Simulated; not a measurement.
Values are calculated unless marked as measured or tabulated.
Species: Rf2+. Configuration: [Hg] 5f14 6p(1/2: 2, 3/2: 3) 6d1 7s2 (not the ground configuration).

Code: a radial shooting solver on a logarithmic mesh with Libxc functionals. Model: Dirac Kohn-Sham, PBE, spin-unpolarised, spherical densities, finite nucleus; open shells fill j = l - 1/2 first; Fermi nuclear charge, rms radius 5.95 fm (estimated from 0.836 A^(1/3) + 0.57 fm).

Energy parts (hartree):
total: -38711.2192
kinetic: 51353.4772
electron-nucleus: -103531.6536
Hartree: 14071.9449
exchange-correlation: -604.9877

Orbitals (lengths in bohr, moments of r in powers of bohr; r(max) is where P^2 peaks):
| orbital | occ. | eigenvalue (hartree) | r(max) | <r^2> | <1/r> | <r> | small-component weight |
|---|---|---|---|---|---|---|---|
| 1s1/2 | 2 | -5774.884 | 0.006357 | 0.0001814 | 155.8 | 0.01125 | 1.71e-01 |
| 2s1/2 | 2 | -1133.579 | 0.03978 | 0.002613 | 40.68 | 0.04625 | 4.13e-02 |
| 2p1/2 | 2 | -1100.163 | 0.02712 | 0.001736 | 40.87 | 0.03662 | 4.17e-02 |
| 2p3/2 | 4 | -835.8745 | 0.03777 | 0.002888 | 26.31 | 0.04863 | 3.32e-02 |
| 3s1/2 | 2 | -297.4919 | 0.1133 | 0.01705 | 14.53 | 0.1214 | 1.44e-02 |
| 3p1/2 | 2 | -281.6332 | 0.1039 | 0.01506 | 14.48 | 0.1130 | 1.44e-02 |
| 3p3/2 | 4 | -218.8266 | 0.1247 | 0.02105 | 10.61 | 0.1344 | 1.19e-02 |
| 3d3/2 | 4 | -193.9481 | 0.09487 | 0.01555 | 10.51 | 0.1151 | 1.18e-02 |
| 3d5/2 | 6 | -182.2808 | 0.1002 | 0.01710 | 9.848 | 0.1211 | 1.12e-02 |
| 4s1/2 | 2 | -81.60755 | 0.2510 | 0.07726 | 6.222 | 0.2612 | 5.48e-03 |
| 4p1/2 | 2 | -74.07995 | 0.2457 | 0.07571 | 6.125 | 0.2575 | 5.40e-03 |
| 4p3/2 | 4 | -56.73366 | 0.2845 | 0.1007 | 4.803 | 0.2977 | 4.42e-03 |
| 4d3/2 | 4 | -44.91621 | 0.2708 | 0.09710 | 4.632 | 0.2903 | 4.20e-03 |
| 4d5/2 | 6 | -41.91463 | 0.2813 | 0.1045 | 4.396 | 0.3016 | 3.98e-03 |
| 4f5/2 | 6 | -26.34691 | 0.2329 | 0.09257 | 4.168 | 0.2826 | 3.63e-03 |
| 4f7/2 | 8 | -25.49409 | 0.2374 | 0.09593 | 4.080 | 0.2879 | 3.54e-03 |
| 5s1/2 | 2 | -19.90031 | 0.5066 | 0.3098 | 2.844 | 0.5261 | 1.96e-03 |
| 5p1/2 | 2 | -16.70014 | 0.5146 | 0.3268 | 2.735 | 0.5391 | 1.86e-03 |
| 5p3/2 | 4 | -12.05501 | 0.5906 | 0.4351 | 2.222 | 0.6224 | 1.47e-03 |
| 5d3/2 | 4 | -7.38236 | 0.6198 | 0.5146 | 2.006 | 0.6732 | 1.24e-03 |
| 5d5/2 | 6 | -6.70405 | 0.6429 | 0.5575 | 1.908 | 0.7007 | 1.16e-03 |
| 5f5/2 | 6 | -1.46940 | 0.7350 | 1.010 | 1.436 | 0.9192 | 6.98e-04 |
| 5f7/2 | 8 | -1.35847 | 0.7506 | 1.074 | 1.394 | 0.9465 | 6.64e-04 |
| 6s1/2 | 2 | -3.58738 | 1.048 | 1.448 | 1.197 | 1.139 | 4.97e-04 |
| 6p1/2 | 2 | -2.58139 | 1.123 | 1.749 | 1.078 | 1.248 | 4.10e-04 |
| 6p3/2 | 3 | -1.80440 | 1.332 | 2.537 | 0.8609 | 1.503 | 2.81e-04 |
| 6d3/2 | 1 | -0.74154 | 1.730 | 5.124 | 0.6015 | 2.112 | 1.35e-04 |
| 6d5/2 | 0 | -0.68846 | 1.829 | 5.720 | 0.5660 | 2.232 | 1.20e-04 |
| 7s1/2 | 2 | -0.76941 | 2.515 | 8.662 | 0.4548 | 2.789 | 8.33e-05 |

The highest occupied level is 6d3/2 at -20.178 eV. The electron density at the nucleus is 1.719e+07 e/bohr^3. Summed over all electrons, <r^2> = 62.90 bohr^2, which gives a Langevin (diamagnetic) susceptibility term of -49.8 x 10^-6 cm^3/mol. The density falls to 0.001 e/bohr^3 at r = 4.28 bohr.

Time and hardware: the calculation behind this took 0.29 s (wall time) on one thread of Arm Neoverse N1. The host was shared with other jobs.
